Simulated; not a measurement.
A set of 12 reactions (redistribution), with CCSD(T)/CBS values in kJ/mol:

```
                                                                                                reaction      ΔE
                                             `[SiH3]OB(S)Cl` + `C[O][Au]` → `COB(S)O[SiH3]` + `[Cl][Au]`  -174.2
                           `C[SiH2]BN` + `N[SiH]([SiH3])O[SiH3]` → `C[SiH2]B[SiH3]` + `N[SiH](N)O[SiH3]`    75.2
                    `[Cl][Sn]([Cl])([Cl])[Br]` + `CC(F)[SiH3]` → `[Cl][SnH]([Cl])[Br]` + `FC([SiH3])CCl`   145.6
                                             `CN[SiH2]C=O` + `O[SiH](O)S` → `CN[SiH2]O` + `O=C[SiH](O)S`    -1.5
         `O[SiH](O)[SiH2]Cl` + `[F][Sb]([SiH3])[SiH3]` → `O[SiH](O)[SiH2][SiH3]` + `[F][Sb]([SiH3])[Cl]`    31.4
                                               `CBCN` + `BO[SiH](O)[SiH3]` → `CB[SiH](O)[SiH3]` + `BOCN`   174.4
                                      `C[O][Al]([NH2])[Cl]` + `B[SiH2]N` → `C[O][AlH][Cl]` + `NB[SiH2]N`   -54.1
`CO[SiH2][SiH2]O` + `[OH][Mo]([F])(=[S])([Cl])[Cl]` → `O[SiH2][SiH2]O` + `C[O][Mo]([F])(=[S])([Cl])[Cl]`   -36.2
                 `CN([SiH3])[SiH2]O` + `C[SiH2][SiH2][SeH]` → `O[SiH2][SiH2][SeH]` + `C[SiH2]N(C)[SiH3]`    21.8
                                               `CB(O)[SeH]` + `CC[SiH2]PO` → `CCB(C)O` + `OP[SiH2][SeH]`    -5.1
                                 `COB(C)O[SiH3]` + `N=[C](F)[AlH2]` → `CO[B](C)[AlH2]` + `N=C(F)O[SiH3]`   218.1
                                                         `NBBF` + `SC1N[SiH2]1` → `FBC1N[SiH2]1` + `NBS`  -167.1
```

Calculated with an electronic-structure code (gas phase, PBE0-D4/def2-TZVP geometries, no zero-point term in ΔE). CBS: MP2 limit from def2 TZ/QZ plus the TZ coupled-cluster correction, frozen cores. DFT in def2-TZVPP. B3LYP here is the variant with VWN-RPA as its local correlation; programs differ in this. def2 core potentials past Kr. For Au, Br, Mo, Sb, Se, Sn outer-core shells are correlated without core-valence functions, which leaves a few kJ/mol of doubt a bond. Scalar relativity is left out up to krypton. Each species was taken in one conformer, which may not be the lowest.

Give the mean, mean absolute and largest difference (level minus CCSD(T)/CBS, kJ/mol) for: PBE-D4, PBE0-D4, B3LYP-D4, ωB97X-V, ωB97M-V, PBE0, B3LYP, HF/def2-TZVPP, MP2/def2-TZVPP, SCS-MP2/def2-TZVPP, CCSD(T)/def2-TZVPP, MP2/def2-QZVPP, HF/CBS(def2), MP2/CBS(def2). (Estimate.)

The program gave:
| level | mean | mean absolute | largest |
| --- | --- | --- | --- |
| PBE-D4 | -4.3 | 12.1 | -29.1 |
| PBE0-D4 | -4.3 | 6.8 | -23.7 |
| B3LYP-D4 | -1.0 | 3.9 | 8.7 |
| ωB97X-V | -2.3 | 4.4 | -12.5 |
| ωB97M-V | -1.8 | 3.4 | -11.2 |
| PBE0 | -4.4 | 7.4 | -24.4 |
| B3LYP | -1.3 | 5.0 | 10.5 |
| HF/def2-TZVPP | -1.1 | 11.5 | -55.0 |
| MP2/def2-TZVPP | 1.5 | 4.2 | -8.3 |
| SCS-MP2/def2-TZVPP | 1.6 | 2.4 | 5.2 |
| CCSD(T)/def2-TZVPP | -0.4 | 2.6 | -5.3 |
| MP2/def2-QZVPP | 1.8 | 4.2 | 9.0 |
| HF/CBS(def2) | -0.8 | 12.2 | -55.6 |
| MP2/CBS(def2) | 1.9 | 4.3 | 10.3 |

The largest T1 diagnostic in the set is 0.033, for `C[O][Au]` (customary mark 0.02).

CCSD(T)/CBS is a level of theory with its own doubt, and the functionals carry their triple-zeta basis error, so these figures describe this set and don't rank the functionals.

Wall-clock times of runs on species here (2 to 16 atoms): PBE-D4/def2-TZVPP single point (48 runs), 0.86 to 15 s each on 2 to 8 threads, plus one NVIDIA H100 GPU for 8 of the runs; B3LYP-D4/def2-TZVPP single point (48 runs), 1.1 to 20 s each on 2 to 8 threads, plus one NVIDIA H100 GPU for 8 of the runs; B97M-V/def2-TZVPP single point (29 runs), 2.2 to 15 s each on 2 to 8 threads, plus one NVIDIA H100 GPU for 2 of the runs; CCSD(T)/def2-QZVPP single point (2 runs), 4.5 to 20 s each on one NVIDIA H100 GPU, with 2 threads; PBE0-D4/def2-TZVP relaxation (48 runs), 3 s to 2.1 min each on 2 to 8 threads, plus one NVIDIA H100 GPU for 10 of the runs; PBE0-D4/def2-TZVP vibrational analysis (29 runs), 8.5 s to 6 min each on 2 to 8 threads, plus one NVIDIA H100 GPU for 3 of the runs. They ran on various AMD EPYC, Arm Neoverse and Intel Xeon processors (where recorded). Some hosts and some GPUs were shared, and the program was a development build.
